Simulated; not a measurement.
Values are calculated unless marked as measured or tabulated.
All-electron atom: the scandium ion Sc3+ in [Ar] (the NIST ground configuration).

Code: a radial shooting solver on a logarithmic mesh with Libxc functionals. Model: scalar-relativistic Kohn-Sham, Wu-Cohen GGA, spin-polarised, spherical densities, finite nucleus; Fermi nuclear charge, rms radius 3.5459 fm.

Energy parts (eV):
| part | energy |
|---|---|
| total | -20737.229 |
| kinetic | 20896.413 |
| electron-nucleus | -48695.550 |
| Hartree | 8088.508 |
| exchange-correlation | -1026.601 |

Orbitals (lengths in bohr, moments of r in powers of bohr):
\begin{tabular}{lrrr}
orbital & occ. & eigenvalue (eV) & <r> \\ \hline
1s & 2 & -4428.058 & 0.07308 \\
2s & 2 & -507.1924 & 0.3438 \\
2p & 6 & -421.4425 & 0.3078 \\
3s & 2 & -86.3250 & 1.056 \\
3p & 6 & -64.5823 & 1.128 \\
3d & 0 & -32.3100 & 1.354 \\
4s & 0 & -24.7500 & 2.729 \\
\end{tabular}

The highest occupied level is 3p at -64.582 eV. The electron density at the nucleus is 7286 e/bohr^3 (large components only). Summed over all electrons, <r^2> = 12.49 bohr^2, which gives a Langevin (diamagnetic) susceptibility term of -9.89 x 10^-6 cm^3/mol. The density falls to 0.001 e/bohr^3 at r = 2.73 bohr.

The calculation behind this took 0.13 s of wall time on one thread (processor not recorded).
